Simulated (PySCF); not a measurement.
Predicted microwave data (PBE0-D3(BJ)/def2-SVP geometry optimisation, gas phase (PySCF)) for one isomer of C7H7N:

- Rotational constants: A = 5659, B = 1727, C = 1452 MHz
- Dipole components: |μa| = 1.60 D, |μb| = 1.80 D, |μc| = 0.00 D
- Inertial defect: -33.90 u·Å²
- κ: -0.87

Question: Which candidate fits, each taken in the one conformer that was computed?
A. `[CH2:1]=[CH:2][C@@H:3]1[C@H:4]2[C@@H:5]([C:6]#[N:7])[C@@H:8]12` with C1–C2–C3–C4 33°
B. `[CH2:1]=[N:2][C:3]1=[CH:4][C@@H:5]2[C@@H:6]3[C@H:7]1[C@H:8]23` with C1–N2–C3–C4 180°
C. `N#C[C@@]12CC=C[C@@H]1C2`
D. `[CH2:1]=[CH:2]/[CH:3]=[CH:4]/[CH:5]=[CH:6]\[C:7]#[N:8]` with C1–C2–C3–C4 180°, C3–C4–C5–C6 180°
E. `[CH2:1]=[CH:2][c:3]1[cH:4][cH:5][cH:6][cH:7][n:8]1` with C1–C2–C3–C4 180°

Answer: B. It is C=NC1=C[C@@H]2[C@@H]3[C@H]1[C@H]23, an asymmetric top, point group Cs. The candidates at the same level (rigid rotor, commonest isotopes):

| SMILES | A (MHz) | B (MHz) | C (MHz) | μa (D) | μb (D) | μc (D) | Δ (u·Å²) | point group | rotor |
| --- | --- | --- | --- | --- | --- | --- | --- | --- | --- |
| C=NC1=C[C@@H]2[C@@H]3[C@H]1[C@H]23 | 5659 | 1727 | 1452 | 1.60 | 1.80 | 0.00 | -33.90 | Cs | asymmetric top |
| C=C[C@@H]1[C@H]2[C@@H](C#N)[C@@H]12 | 6696 | 1192 | 1087 | 3.66 | 2.58 | 0.00 | -34.65 | Cs | near-prolate asymmetric top |
| C=Cc1ccccn1 | 5327 | 1631 | 1248 | 1.19 | 1.33 | 0.00 | 0.00 | Cs | asymmetric top |
| N#C[C@@]12CC=C[C@@H]1C2 | 4444 | 1750 | 1498 | 4.01 | 0.56 | 0.91 | -65.13 | C1 | asymmetric top |
| C=C/C=C/C=C\C#N | 6325 | 791.5 | 703.5 | 3.36 | 2.98 | 0.00 | 0.00 | Cs | near-prolate asymmetric top |

`C=C/C=C/C=C\C#N` has B 54 % too low; `C=C[C@@H]1[C@H]2[C@@H](C#N)[C@@H]12` has B 31 % too low; `C=Cc1ccccn1` has C 14 % too low; `N#C[C@@]12CC=C[C@@H]1C2` has A 21 % too low. In the right answer the mirror of this Cs structure is the ab plane, so μc vanishes by symmetry (the 0.01 D computed is a residue). No structure here is proved a minimum.

Cost: 5 timed runs behind this (PBE0-D3(BJ)/def2-SVP geometry optimisation; inputs of 15 atoms) needed 33 s to 4.2 min of wall time each (median 63 s), on one thread of Arm Neoverse N1 or Arm Neoverse V1 (where recorded). Some hosts were shared with other jobs.
